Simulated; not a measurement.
Reaction (hydrogenolysis of a B–O bond): `B/C=N\BO` + H₂ → `BC=NB` + H₂O

Computed with an electronic-structure code on PBE0-D4/def2-TZVP structures; ΔE is electronic, products minus reactants. CCSD(T)/CBS adds triple-zeta CCSD(T) − MP2 to the extrapolated MP2 energy (def2 sets, frozen cores). This one scheme is used for every species. One conformer a species, not always the lowest. Close contacts that the SMILES don't draw, and that count in the energies: N···B 1.92 Å in `B/C=N\BO`.

`B/C=N\BO`:

Cartesian coordinates in Å:
```
B -0.573 -0.050 -1.346
C 0.665 -0.928 -1.144
N 0.652 -0.537 0.049
B 0.064 0.118 1.151
O 0.563 1.318 1.559
H -1.643 -0.550 -1.155
H -0.438 1.093 -1.658
H 1.384 -1.639 -1.548
H -0.797 -0.467 1.746
H 0.124 1.643 2.346
```

H₂:

```xyz
2

H     0.064   -0.024    0.367
H    -0.064    0.024   -0.367
```

`BC=NB`:

Cartesian coordinates in Å:
```
B 0.834 -0.212 1.559
C -0.052 -0.772 0.403
N -0.365 -0.060 -0.587
B -0.683 0.724 -1.629
H 1.107 -0.902 2.495
H 1.227 0.912 1.486
H -0.429 -1.802 0.421
H -1.682 1.381 -1.567
H 0.042 0.732 -2.582
```

H₂O:

Z-matrix (Å, degrees):
```
O
H 1 0.960
H 1 0.960 2 105.1
```

| level | ΔE (kJ/mol) |
| --- | --- |
| MP2/def2-TZVPP | 88.9 |
| MP2/def2-QZVPP | 87.0 |

(1) What does CCSD(T)/CBS give? (An estimate is asked.)

Largest T1 diagnostic among the species: 0.017.

## Answers

(1) The program gave: +72.4 kJ/mol. The listed levels differ from it by 16.5, 14.6 kJ/mol.

The D4 term adds +6.2 kJ/mol with B3LYP and +3.2 kJ/mol with PBE0; it sums over pairs of atoms, weighted by their polarisabilities, and B3LYP, whose exchange is more repulsive, gets the larger term. Leaving LDA and LC-ωPBE aside and taking each functional with its dispersion term where it has one, the values, not all of them listed here, spread over 18.0 kJ/mol, from BHLYP-D4 to r2SCAN-D4. LDA lies +18.5 kJ/mol from PBE without D4. At CCSD(T), def2-SVP lies +17.3 kJ/mol from the extrapolated value and def2-TZVPP +3.3 kJ/mol.

B3LYP here is the variant with VWN-RPA as its local correlation; programs differ in this.

CCSD(T)/CBS has its own doubt, a few kJ/mol and more with outer-core shells, so smaller differences from it don't rank the levels.

Wall times of runs on species here (2 to 10 atoms): CCSD(T)/def2-QZVPP single point (2 runs), 0.15 to 1.4 s each; CCSD(T)/def2-SVP single point (4 runs), 0.1 to 6 s each; r2SCAN-D4/def2-TZVPP single point (4 runs), 0.2 to 6 s each; LC-wPBE/def2-TZVPP single point (2 runs), 2.1 to 3.3 s each; CCSD(T)/def2-TZVPP single point (4 runs), 0.1 s to 2.5 min each; PBE0-D4/def2-TZVP vibrational analysis (4 runs), 0.15 s to 2.8 min each. They ran on 2 threads of Arm Neoverse V1 or Arm Neoverse V2 (where recorded). Some hosts were shared, and the program was a development build.
